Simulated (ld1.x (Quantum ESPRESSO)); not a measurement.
**Building the TM potential for caesium (Cs) (PBE, scalar-relativistic).**

Cs (Z = 55), norm-conserving Troullier–Martins (Kleinman–Bylander form), made with ld1.x (Quantum ESPRESSO) 7.5 (PBE, scalar-relativistic). Core [Xe], reference 5d0 6s0.5 6p0 (charge +0.5). Waves: 6s (bound): rc 4.15 bohr; 6p (bound, empty): rc 3.65 bohr; 5d (bound, empty): rc 4.20 bohr. Local part: all-electron potential smoothed inside 3.85 bohr (lloc = -2). Core correction: none.

All-electron outer shells of the reference configuration (PBE, scalar-relativistic, ld1.x):

```json
{"shell": "5s", "level (eV)": "-29.16", "outermost node (bohr)": "0.82", "outermost maximum (bohr)": "1.54"}
{"shell": "5p", "level (eV)": "-15.93", "outermost node (bohr)": "0.89", "outermost maximum (bohr)": "1.79"}
{"shell": "6s", "level (eV)": "-3.83", "outermost node (bohr)": "2.10", "outermost maximum (bohr)": "4.45"}
{"shell": "5d", "level (eV)": "-2.24", "outermost node (bohr)": "1.05", "outermost maximum (bohr)": "3.02"}
{"shell": "6p", "level (eV)": "-2.13", "outermost node (bohr)": "2.57", "outermost maximum (bohr)": "6.01"}
```

Q: Does the generator finish with these settings?

A: Yes, a potential is produced and its reference levels are reproduced.

Q: Estimate the cutoffs (Ry, on a coarse ladder) from which the occupation-weighted sum of valence levels, in a spherical-Bessel basis at the reference potential, stays within 10 and 1 mRy of its value at 400 Ry.

A: 6 Ry and 6 Ry. The cutoffs count occupied waves only; the empty 6p level needs 10 Ry at the loose tolerance.

Q: What does a ghost test show?

A: Ghost state, extra bound levels that the all-electron valence spectrum of the same l lacks: p at -114.2 eV. A true bound ghost makes a file unfit for plane-wave use. The logarithmic derivative shows an extra or strongly shifted pseudo pole above the reference energy (s near 0.87 Ry).

Q: Tests: 5d0 6s1 6p0; 5d0 6s0 6p1; 5d1 6s0 6p0; 5d0.5 6s0.5 6p0. Which has the largest error in its energy relative to the reference configuration, and how large is it?

A: 5d1 6s0 6p0, with +196 meV (all-electron minus pseudo) on +0.20 eV.

The calculation behind this took 1.3 s on one thread (processor not recorded).
